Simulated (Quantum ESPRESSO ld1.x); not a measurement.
ld1.x (Quantum ESPRESSO 7.5) input

```
 &input
    zed=87.0,
    iswitch=1,
    rel=2,
    dft='PBESOL',
    config='[Rn] 7p1',
    rel_dist='average',
    verbosity='high',
    lsmall=.true.,
    prefix='ld1',
    max_out_wfc=37,
    file_charge='ld1.rho',
 /
```

Command: `OMP_NUM_THREADS=1 ld1.x < ld1.in > ld1.out`

It prints (banner and zero overlaps left out):

```
     Program LD1 v.7.5 starts

 classical turning point too close to mesh           7           1           1
 classical turning point too close to mesh           7           1          -2
     --------------------------- All-electron run ----------------------------

     dirac relativistic calculation

     atomic number is 87.00
     dft =PBESOL   lsd =0 sic =0 latt =0  beta=0.20 tr2=1.0E-14
     Exchange-correlation= PBESOL
                           (   1   4  10   8   0   0   0)
     mesh =2135 r(mesh) = 100.09221 a.u. xmin = -8.00 dx = 0.00800
     1 Ry =  13.60569312 eV, c = 137.03599908

     n l j   nl                  e(Ry)          e(Ha)          e(eV)
     Spin orbit split results
     1 0 0.5 1S 1( 2.00)   -7436.559064516   -3718.279532258-101179.5405228
     2 0 0.5 2S 1( 2.00)   -1359.120715416    -679.560357708 -18491.7793711
     2 1 0.5 2P 1( 2.00)   -1307.938576521    -653.969288260 -17795.4108959
     2 1 1.5 2P 1( 4.00)   -1094.152494722    -547.076247361 -14886.7030730
     3 0 0.5 3S 1( 2.00)    -335.241502959    -167.620751479  -4561.1930114
     3 1 0.5 3P 1( 2.00)    -312.074664181    -156.037332091  -4245.9921123
     3 1 1.5 3P 1( 4.00)    -263.566683081    -131.783341541  -3586.0074074
     4 0 0.5 4S 1( 2.00)     -81.137877815     -40.568938908  -1103.9370662
     4 1 0.5 4P 1( 2.00)     -70.902773097     -35.451386549   -964.6813723
     4 1 1.5 4P 1( 4.00)     -58.624243782     -29.312121891   -797.6234705
     3 2 1.5 3D 1( 4.00)    -226.215883231    -113.107941616  -3077.8238868
     3 2 2.5 3D 1( 6.00)    -216.109538047    -108.054769023  -2940.3200556
     5 0 0.5 5S 1( 2.00)     -16.333520066      -8.166760033   -222.2288616
     5 1 0.5 5P 1( 2.00)     -12.576329312      -6.288164656   -171.1096772
     5 1 1.5 5P 1( 4.00)      -9.938918165      -4.969459083   -135.2258705
     4 2 1.5 4D 1( 4.00)     -42.133262814     -21.066631407   -573.2522441
     4 2 2.5 4D 1( 6.00)     -39.849754392     -19.924877196   -542.1835293
     6 0 0.5 6S 1( 2.00)      -2.190732261      -1.095366130    -29.8064309
     5 2 1.5 5D 1( 4.00)      -4.533270023      -2.266635012    -61.6782808
     5 2 2.5 5D 1( 6.00)      -4.167804724      -2.083902362    -56.7058721
     4 3 2.5 4F 1( 6.00)     -18.283941293      -9.141970647   -248.7656943
     4 3 3.5 4F 1( 8.00)     -17.723932291      -8.861966146   -241.1463837
     6 1 0.5 6P 1( 2.00)      -1.254474371      -0.627237186    -17.0679933
     6 1 1.5 6P 1( 4.00)      -0.914578592      -0.457289296    -12.4434757
     7 1 0.5 7P 1( 0.33)      -0.103119047      -0.051559524     -1.4030061
     7 1 1.5 7P 1( 0.67)      -0.087861465      -0.043930733     -1.1954161
     Averaged results
     1 0     1S 1( 2.00)   -7436.559064516   -3718.279532258-101179.5405228
     2 0     2S 1( 2.00)   -1359.120715416    -679.560357708 -18491.7793711
     2 1     2P 1( 6.00)   -1165.414521988    -582.707260994 -15856.2723473
     3 0     3S 1( 2.00)    -335.241502959    -167.620751479  -4561.1930114
     3 1     3P 1( 6.00)    -279.736010115    -139.868005057  -3806.0023091
     4 0     4S 1( 2.00)     -81.137877815     -40.568938908  -1103.9370662
     4 1     4P 1( 6.00)     -62.717086887     -31.358543443   -853.3094378
     3 2     3D 1(10.00)    -220.152076121    -110.076038060  -2995.3215881
     5 0     5S 1( 2.00)     -16.333520066      -8.166760033   -222.2288616
     5 1     5P 1( 6.00)     -10.818055214      -5.409027607   -147.1871394
     4 2     4D 1(10.00)     -40.763157761     -20.381578881   -554.6110152
     6 0     6S 1( 2.00)      -2.190732261      -1.095366130    -29.8064309
     5 2     5D 1(10.00)      -4.313990844      -2.156995422    -58.6948356
     4 3     4F 1(14.00)     -17.963936149      -8.981968075   -244.4118025
     6 1     6P 1( 6.00)      -1.027877185      -0.513938592    -13.9849815
     7 1     7P 1( 1.00)      -0.092947326      -0.046473663     -1.2646128

     final scf error:  1.0E-15 reached in  27 iterations

     Etot =  -48644.938450 Ry,  -24322.469225 Ha, -661848.104534 eV

     Ekin =   58040.079666 Ry,   29020.039833 Ha,  789675.512767 eV
     Encl = -124264.205977 Ry,  -62132.102988 Ha,-1690700.652693 eV
     Eh   =   18432.566878 Ry,    9216.283439 Ha,  250787.848417 eV
     Exc  =    -853.379017 Ry,    -426.689509 Ha,  -11610.813026 eV

     normalization and overlap integrals

     s(1S/1S) =  1.000000  <r> =   0.0148  <r2> =    0.0003  r(max) =   0.0090
     LC norm =  0.88794311 + SC norm =  0.11205689 =  1.00000000
     s(2S/2S) =  1.000000  <r> =   0.0615  <r2> =    0.0045  r(max) =   0.0526
     LC norm =  0.97388405 + SC norm =  0.02611595 =  1.00000000
     s(2P/2P) =  1.000000  <r> =   0.0501  <r2> =    0.0032  r(max) =   0.0388
     LC norm =  0.97378410 + SC norm =  0.02621590 =  1.00000000
     s(2P/2P) =  1.000000  <r> =   0.0597  <r2> =    0.0043  r(max) =   0.0466
     LC norm =  0.97737253 + SC norm =  0.02262747 =  1.00000000
     s(3S/3S) =  1.000000  <r> =   0.1598  <r2> =    0.0294  r(max) =   0.1487
     LC norm =  0.99112155 + SC norm =  0.00887845 =  1.00000000
     s(3P/3P) =  1.000000  <r> =   0.1506  <r2> =    0.0266  r(max) =   0.1384
     LC norm =  0.99117366 + SC norm =  0.00882634 =  1.00000000
     s(3P/3P) =  1.000000  <r> =   0.1679  <r2> =    0.0328  r(max) =   0.1548
     LC norm =  0.99222434 + SC norm =  0.00777566 =  1.00000000
     s(4S/4S) =  1.000000  <r> =   0.3500  <r2> =    0.1384  r(max) =   0.3309
     LC norm =  0.99685717 + SC norm =  0.00314283 =  1.00000000
     s(4P/4P) =  1.000000  <r> =   0.3496  <r2> =    0.1392  r(max) =   0.3283
     LC norm =  0.99695692 + SC norm =  0.00304308 =  1.00000000
     s(4P/4P) =  1.000000  <r> =   0.3851  <r2> =    0.1685  r(max) =   0.3614
     LC norm =  0.99736366 + SC norm =  0.00263634 =  1.00000000
     s(3D/3D) =  1.000000  <r> =   0.1453  <r2> =    0.0248  r(max) =   0.1198
     LC norm =  0.99233224 + SC norm =  0.00766776 =  1.00000000
     s(3D/3D) =  1.000000  <r> =   0.1505  <r2> =    0.0265  r(max) =   0.1237
     LC norm =  0.99260393 + SC norm =  0.00739607 =  1.00000000
     s(5S/5S) =  1.000000  <r> =   0.7503  <r2> =    0.6299  r(max) =   0.7019
     LC norm =  0.99906523 + SC norm =  0.00093477 =  1.00000000
     s(5P/5P) =  1.000000  <r> =   0.7891  <r2> =    0.7001  r(max) =   0.7306
     LC norm =  0.99915588 + SC norm =  0.00084412 =  1.00000000
     s(5P/5P) =  1.000000  <r> =   0.8720  <r2> =    0.8549  r(max) =   0.8042
     LC norm =  0.99928886 + SC norm =  0.00071114 =  1.00000000
     s(4D/4D) =  1.000000  <r> =   0.3851  <r2> =    0.1711  r(max) =   0.3500
     LC norm =  0.99756837 + SC norm =  0.00243163 =  1.00000000
     s(4D/4D) =  1.000000  <r> =   0.3961  <r2> =    0.1808  r(max) =   0.3614
     LC norm =  0.99766985 + SC norm =  0.00233015 =  1.00000000
     s(6S/6S) =  1.000000  <r> =   1.7639  <r2> =    3.4889  r(max) =   1.5874
     LC norm =  0.99980753 + SC norm =  0.00019247 =  1.00000000
     s(5D/5D) =  1.000000  <r> =   1.0170  <r2> =    1.1813  r(max) =   0.8923
     LC norm =  0.99947617 + SC norm =  0.00052383 =  1.00000000
     s(5D/5D) =  1.000000  <r> =   1.0500  <r2> =    1.2598  r(max) =   0.9214
     LC norm =  0.99950547 + SC norm =  0.00049453 =  1.00000000
     s(4F/4F) =  1.000000  <r> =   0.3945  <r2> =    0.1840  r(max) =   0.3129
     LC norm =  0.99801795 + SC norm =  0.00198205 =  1.00000000
     s(4F/4F) =  1.000000  <r> =   0.4002  <r2> =    0.1892  r(max) =   0.3154
     LC norm =  0.99805922 + SC norm =  0.00194078 =  1.00000000
     s(6P/6P) =  1.000000  <r> =   2.0452  <r2> =    4.7322  r(max) =   1.7755
     LC norm =  0.99985891 + SC norm =  0.00014109 =  1.00000000
     s(6P/6P) =  1.000000  <r> =   2.3288  <r2> =    6.1491  r(max) =   2.0019
     LC norm =  0.99989193 + SC norm =  0.00010807 =  1.00000000
     s(7P/7P) =  1.000000  <r> =   7.5514  <r2> =   64.4258  r(max) =   6.5935
     LC norm =  0.99999205 + SC norm =  0.00000795 =  1.00000000
     s(7P/7P) =  1.000000  <r> =   8.2914  <r2> =   77.0005  r(max) =   7.3750
     LC norm =  0.99999362 + SC norm =  0.00000638 =  1.00000000

     LC charge = 86.35253868 + SC charge =  0.64746132 = 87.00000000

     ------------------------ End of All-electron run ------------------------
```

Run on one thread of a shared host, so times are rough (Intel(R) Xeon(R) Processor @ 2.60GHz): 0.78 s of CPU time, 1.5 s wall, 27 iterations on 2135 mesh points.
